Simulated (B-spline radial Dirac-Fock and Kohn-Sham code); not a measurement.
**Scattering functions of No¹⁵⁺**

System: No¹⁵⁺, [Xe] 4f14 5d10 5f7 6s2.

Method: relativistic Hartree-Fock (Dirac-Fock) wave functions, averaged over the configuration. Computed with a radial B-spline solver. f₀ is the Fourier transform of the spherical electron density, S the Waller-Hartree incoherent function, and s = sin θ/λ.

| s (Å⁻¹) | f₀ | S |
| --- | --- | --- |
| 0 | 87.000 | 0.000 |
| 0.08 | 86.069 | 0.873 |
| 0.1 | 85.554 | 1.341 |
| 0.12 | 84.935 | 1.893 |
| 0.15 | 83.821 | 2.853 |
| 0.18 | 82.504 | 3.936 |
| 0.22 | 80.474 | 5.505 |
| 0.27 | 77.581 | 7.554 |
| 0.32 | 74.413 | 9.594 |
| 0.39 | 69.744 | 12.326 |
| 0.47 | 64.402 | 15.260 |
| 0.57 | 58.162 | 18.764 |
| 0.7 | 51.220 | 23.161 |
| 0.84 | 45.284 | 27.600 |
| 1.02 | 39.471 | 32.776 |
| 1.24 | 34.047 | 38.390 |
| 1.5 | 28.848 | 43.859 |
| 1.82 | 23.563 | 48.995 |
| 2.2 | 18.869 | 53.839 |
| 2.67 | 15.290 | 58.947 |
| 3.23 | 12.924 | 64.056 |
| 3.91 | 10.837 | 68.713 |
| 4.74 | 8.526 | 72.579 |

f₀ starts at the number of electrons, 87, and has fallen to half at s ≈ 0.90 Å⁻¹. The sum of ⟨r²⟩ over the electrons is 19.98 bohr².
